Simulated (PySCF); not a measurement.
**Computed spin Hamiltonian**

Compound: C6H11NSi (charge +1 and doublet state).
Z-matrix (Å and degrees, GFN2-xTB geometry), rows numbered from 1:
```
C 
N   1  1.4316
C   2  1.3236  1  127.24
C   3  1.4213  2  108.89  1  -178.59
C   4  1.4292  3  126.80  2   179.46
Si  5  2.0208  4  108.71  3    91.66
C   4  1.4281  3  105.50  2    -1.38
C   7  1.3566  4  107.21  3     1.32
H   1  1.0878  2  110.25  3    -1.76
H   1  1.0918  2  110.08  3  -122.40
H   1  1.0921  2  110.13  3   118.75
H   3  1.0732  2  122.88  1    -0.18
H   5  1.0854  4  113.20  3  -153.56
H   5  1.0853  4  113.66  3   -24.42
H   6  1.4607  5  103.88  4   -60.60
H   6  1.4570  5  101.50  4   179.35
H   6  1.4591  5  104.42  4    58.41
H   7  1.0707  4  125.78  3   179.85
H   8  1.0722  2  120.64  1    -0.29
```

The hyperfine couplings belong to this conformer and change with its torsions.

Identity: `C1=C([CH][CH+]N1C)C[SiH3]` [radical] (charge +1).

The calculation used PySCF, UKS B3LYP, pcH-1 on C H N Si, non-relativistic, mean-field spin-orbit, GIAO. Geometry: GFN2-xTB, one conformer, isolated ion. Couplings are sensitive to structure, and on GFN2-xTB geometries they can be far from those on DFT ones, by a factor of two or more for some ions and for spin on atoms past the first row. Stability of the SCF solution: not tested.

| Item | Value |
| --- | --- |
| g1, g2, g3 | 2.00177, 2.00249, 2.00353 |
| g_iso | 2.00260 |
| Form of g | rhombic: the two nearest values differ by 41 % of g3 − g1 |
| ⟨S²⟩ | 0.7571 (exact 0.7500) |
| HOMO–LUMO gap, α and β orbitals | 6.14, 2.60 eV |

Hyperfine couplings atom by atom, in mT; T1 to T3 are the principal values of the dipolar part (MHz turned into mT with g_iso):

| atom | isotope | a_iso | of which spin–orbit | T1 | T2 | T3 | Mulliken spin population |
| --- | --- | --- | --- | --- | --- | --- | --- |
| C1 | 13C | -0.13 | 0.00 | -0.04 | 0.02 | 0.02 | 0.00 |
| N2 | 14N | -0.01 | 0.00 | -0.17 | -0.15 | 0.32 | 0.05 |
| C3 | 13C | 0.48 | 0.00 | -0.99 | -0.94 | 1.93 | 0.31 |
| C4 | 13C | 0.55 | 0.00 | -1.01 | -0.93 | 1.93 | 0.31 |
| C5 | 13C | -0.12 | 0.00 | -0.43 | -0.35 | 0.78 | 0.09 |
| Si6 | 29Si | -1.80 | 0.00 | -1.04 | 0.50 | 0.54 | 0.08 |
| C7 | 13C | -0.70 | 0.00 | -0.45 | 0.20 | 0.25 | -0.11 |
| C8 | 13C | 0.76 | 0.00 | -0.78 | -0.70 | 1.48 | 0.24 |
| H9 | 1H | -0.03 | 0.00 | -0.07 | -0.05 | 0.12 | 0.00 |
| H10 | 1H | 0.61 | 0.00 | -0.08 | -0.05 | 0.13 | 0.01 |
| H11 | 1H | 0.60 | 0.00 | -0.08 | -0.05 | 0.13 | 0.01 |
| H12 | 1H | -0.84 | 0.00 | -0.48 | -0.10 | 0.58 | -0.01 |
| H13 | 1H | 1.18 | 0.00 | -0.20 | -0.11 | 0.31 | 0.01 |
| H14 | 1H | 1.04 | 0.00 | -0.13 | -0.13 | 0.26 | 0.01 |
| H15 | 1H | -0.07 | 0.00 | -0.11 | -0.03 | 0.13 | 0.00 |
| H16 | 1H | 1.23 | 0.00 | -0.09 | -0.01 | 0.10 | 0.02 |
| H17 | 1H | 0.07 | 0.00 | -0.09 | -0.03 | 0.12 | 0.00 |
| H18 | 1H | 0.14 | 0.00 | -0.11 | 0.00 | 0.11 | 0.00 |
| H19 | 1H | -0.68 | 0.00 | -0.39 | -0.07 | 0.47 | -0.01 |

Largest spin populations (Mulliken): C3 (+0.31), C4 (+0.31), C8 (+0.24) and C7 (-0.11). Three atoms exceed +0.15. The positive populations add up to 1.14 and the negative ones to -0.14, together 2S = 1.

C7, the radical centre as drawn in `CN1C=C(C[SiH3])[CH][CH+]1`, holds a spin population of -0.11 out of 1.

Under fast tumbling the dipolar parts average out, and these isotropic splittings remain: 2 × 1H (H13/H14, I = 1/2, 3 lines) with 1.11 mT, 1 × 1H (H12, I = 1/2, 2 lines) with 0.84 mT, 1 × 1H (H19, I = 1/2, 2 lines) with 0.68 mT, 3 × 1H (H15/H16/H17, I = 1/2, 4 lines) with 0.41 mT, 3 × 1H (H9/H10/H11, I = 1/2, 4 lines) with 0.39 mT and 1 × 1H (H18, I = 1/2, 2 lines) with 0.14 mT.

Means are taken over nuclei equivalent by connectivity, which assumes that they swap fast. The three 1H nuclei of mean +11.5 MHz run from -1.9 to 34.4 MHz in the frozen geometry. The three 1H nuclei of mean +11.0 MHz run from -1.0 to 17.2 MHz in the frozen geometry.

The 13C coupling of C8 (21.2 MHz) shows only in satellite lines or after enrichment, since that isotope makes up about 1.07 % of natural carbon.

The 29Si coupling of Si6 (-50.4 MHz) shows only in satellite lines or after enrichment, since that isotope makes up about 4.7 % of natural silicon.

Examples of negative spin density at the nucleus (bohr⁻³): C7 (-0.0175), H12 (-0.0052) and H19 (-0.0043).

Run time: the PySCF run behind this (19 atoms in its input) took 1.9 min (wall time) on one thread of Arm Neoverse V2, with a peak memory of 1.1 GiB. The host was shared, so the time is rough.
